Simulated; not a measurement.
Pu4+, 90 electrons, occupied as [Hg] 5f4 6p5 7s1 (not the ground configuration). Method: scalar-relativistic Kohn-Sham, AM05, spin-polarised, spherical densities, point nucleus; open shells are filled with parallel spins first (spin-orbit coupling, left out, can overturn this in heavy ions); computed with a radial shooting solver on a logarithmic mesh with Libxc functionals.

Local quantities along the radius. ELF = 1/(1 + alpha^2) is the electron localisation function; alpha = (tau - tau_W)/tau_unif compares the Pauli kinetic energy density with that of the uniform gas (summed over spins). tau is taken from the large components.

r (bohr)    ELF    alpha
0.00115   1.000  0.02190
0.001349  0.999  0.02401
0.001571  0.999  0.02650
0.001828  0.999  0.02962
0.002129  0.999  0.03358
0.002498  0.998  0.03901
0.002908  0.998  0.04583
0.003385  0.997  0.05499
0.003973  0.995  0.06834
0.004625  0.993  0.08636
0.005384  0.988   0.1124
0.006268  0.978   0.1510
0.007355  0.956   0.2135
0.008563  0.914   0.3063
0.009968  0.832   0.4497
0.0116    0.695   0.6630
0.01362   0.518   0.9637
0.01585   0.388    1.256
0.01846   0.335    1.408
0.02149   0.366    1.315
0.02521   0.478    1.044
0.02935   0.614   0.7929
0.03417   0.713   0.6351
0.0401    0.745   0.5846
0.04669   0.699   0.6556
0.05435   0.569   0.8701
0.06327   0.412    1.195
0.07425   0.351    1.359
0.08644   0.439    1.130
0.1006    0.601   0.8156
0.1171    0.698   0.6573
0.1375    0.667   0.7073
0.16      0.489    1.023
0.1863    0.320    1.459
0.2186    0.376    1.290
0.2545    0.586   0.8405
0.2963    0.708   0.6421
0.345     0.686   0.6765
0.4048    0.510   0.9794
0.4713    0.327    1.436
0.5486    0.359    1.337
0.6387    0.558   0.8906
0.7495    0.641   0.7478
0.8726    0.563   0.8812
1.016     0.447    1.112
1.183     0.420    1.176
1.388     0.490    1.020
1.616     0.537   0.9292
1.881     0.471    1.060
2.207     0.316    1.471
2.569     0.238    1.790
2.991     0.303    1.517
3.482     0.500    1.000
4.086     0.707   0.6438
4.757     0.806   0.4908
5.538     0.824   0.4615
6.447     0.762   0.5586

On this mesh the ELF has minima near r = 0.018, 0.074, 0.19, 0.47, 1.2, 2.6 bohr, which separate the shells, and maxima near 0.040 (0.75), 0.12 (0.70), 0.30 (0.71), 0.75 (0.64), 1.6 (0.54), 5.5 (0.82).

The calculation behind this took 0.44 s of wall time on one thread (processor not recorded).
